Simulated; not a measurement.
Reactions of `[NH2][Sc]([OH])[O][SiH3]`.

Program: an electronic-structure code. Geometries: PBE0-D4/def2-TZVP. ΔE: electronic, gas phase. CBS: MP2 limit from def2 TZ/QZ plus the TZ coupled-cluster correction, frozen cores. This one scheme is used for every species. def2 core potentials past Kr. For Sc, Se, Te outer-core shells are correlated without core-valence functions, which leaves a few kJ/mol of doubt a bond. Scalar relativity is left out up to krypton. Each species was taken in one conformer, which may not be the lowest.

```tsv
reaction	HF/CBS(def2) (kJ/mol)
`[NH2][Sc]([OH])[O][SiH3]` + `N=C(F)[SiH3]` → `[NH2][Sc]([OH])[F]` + `N=C([SiH3])O[SiH3]`	-40
`[NH2][Sc]([OH])[O][SiH3]` + silanol → `[NH2][Sc]([O][SiH3])[O][SiH3]` + H₂O	-31
`[NH2][Sc]([OH])[O][SiH3]` + NH₃ → `[NH2][Sc]([NH2])[OH]` + silanol	112
`[NH2][Sc]([OH])[O][SiH3]` + `N=C[SeH]` → `[SiH3]/N=C\[SeH]` + `[NH2][Sc]([OH])[OH]`	90
`[NH2][Sc]([OH])[O][SiH3]` + `C[SiH2][TeH]` → `C[SiH2][Te][SiH3]` + `[NH2][Sc]([OH])[OH]`	79
`[NH2][Sc]([OH])[O][SiH3]` + CH₄ → `[CH3][Sc]([NH2])[O][SiH3]` + H₂O	208
```

(1) Give the CCSD(T)/CBS values in the same order. (An estimate is asked.)

Largest T1 diagnostic: 0.016, for `[NH2][Sc]([OH])[F]`.

Answers

(1) Computed: -49, -32, 107, 69, 48, 198 kJ/mol.

Wall-clock times of runs on species here: PBE0-D4/def2-TZVP vibrational analysis (14 runs), 0.8 s to 2.9 min each. They ran on 2 to 4 threads of AMD EPYC 7R13 or Arm Neoverse V2 (where recorded), plus one NVIDIA H100 GPU for 3 of the runs. Some shared hosts and GPUs; development build.
